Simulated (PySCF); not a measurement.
# Nuclear quadrupole coupling in `CO[C@@]1(C)C[C@@H]1C(=O)Cl`

C6H9ClO2.
Cartesian coordinates in Å at the GFN2-xTB level; atoms count from 1:
```
atom  x, y, z in Å
C1    -1.874    1.215   -0.612
O2    -1.185    0.085   -1.113
C3    -0.218   -0.452   -0.278
C4    -0.676   -0.907    1.087
C5     0.873   -1.172   -0.977
C6     1.183    0.208   -0.421
C7     2.045    0.325    0.738
O8     2.335   -0.495    1.550
Cl9    2.690    1.980    0.904
H10   -2.570    0.941    0.186
H11   -2.435    1.617   -1.453
H12   -1.176    1.973   -0.242
H13   -1.522   -1.582    0.969
H14    0.127   -1.428    1.596
H15   -0.984   -0.063    1.702
H16    0.821   -1.256   -2.051
H17    1.330   -2.008   -0.471
H18    1.227    1.026   -1.126
```

Field gradients from the PBE0/pcSseg-1 density (PySCF, non-relativistic), principal values in atomic units, ordered |Vxx| ≤ |Vyy| ≤ |Vzz|:

```
atom      Vxx      Vyy      Vzz
  O2  -0.0583  -1.9590   2.0173
  O8   0.5140   0.9881  -1.5021
 Cl9  -1.1344  -2.0781   3.2125
```

Question: Find the asymmetry η = (Vxx − Vyy)/Vzz and the couplings χ = eQV/h (234.96 MHz × Q in barn × V in au), with Q(17O) = −0.0256 b, Q(35Cl) = −0.0817 b.

Answer: 
```csv
atom,environment,nucleus,η,χzz (MHz),χxx (MHz),χyy (MHz)
O2,ether oxygen,17O,0.94,-12.13,0.35,11.78
O8,carbonyl oxygen,17O,0.32,9.04,-3.09,-5.94
Cl9,chlorine bonded to C,35Cl,0.29,-61.67,21.78,39.89
```

At O2 η is above 0.9: Vyy and Vzz are nearly equal in size and opposite in sign, so a small change could swap them and flip the sign of χzz. 

Question: What is Vzz at Cl9 in SI units (1 au = 9.71736 × 10²¹ V/m²)?

Answer: 3.2125 au = 31.217 × 10²¹ V/m².

Question: What couplings would deuterons (Q(2H) = 0.00286 b) have in place of the hydrogens, at this geometry?

Answer: 
| atom | bonded to | bond length (Å) | Vzz (au) | η | χzz (kHz) |
| --- | --- | --- | --- | --- | --- |
| H10 | C1 | 1.094 | 0.2944 | 0.07 | 198 |
| H11 | C1 | 1.088 | 0.3056 | 0.07 | 205 |
| H12 | C1 | 1.094 | 0.2919 | 0.08 | 196 |
| H13 | C4 | 1.089 | 0.3119 | 0.02 | 210 |
| H14 | C4 | 1.085 | 0.3085 | 0.04 | 207 |
| H15 | C4 | 1.089 | 0.3111 | 0.02 | 209 |
| H16 | C5 | 1.078 | 0.3304 | 0.06 | 222 |
| H17 | C5 | 1.079 | 0.3257 | 0.06 | 219 |
| H18 | C6 | 1.081 | 0.3198 | 0.11 | 215 |

The structure is a single GFN2-xTB conformer in the gas phase; no vibrational or solvent corrections. GFN2-xTB bond lengths can be off by several hundredths of an ångström, more for odd bonds, and the gradients follow them. These gradients aren't converged with respect to the basis.

Run time: the PBE0/pcSseg-1 NMR shielding run behind this (18 atoms in its input) took 61 s (wall time) on one thread of Arm Neoverse N1, with a peak memory of 0.93 GiB. The host was shared with other jobs.
